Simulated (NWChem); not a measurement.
|  | SMILES | formula | geometry optimised at |
|---|---|---|---|
| A | [Te](Cl)Cl | TeCl2 | PBE0/def2-SVP |
| B | C#C/C=N/[SiH2]F | C3H4FNSi | PBE0/def2-SVP |
| C | [CH3][Bi]([CH3])[CH3] | C3H9Bi | PBE0/def2-SVP |
| D | NC[SiH2]C | C2H9NSi | PBE0/def2-SVP |

Rank by dipole moment, lowest first, as NWChem gives it at TPSSh/def2-SVP; def2 core potentials past Kr. Flexible species stand in one conformer each, which need not be the lowest.

C (0.21 D), B (1.47 D), D (1.74 D), A (2.19 D)
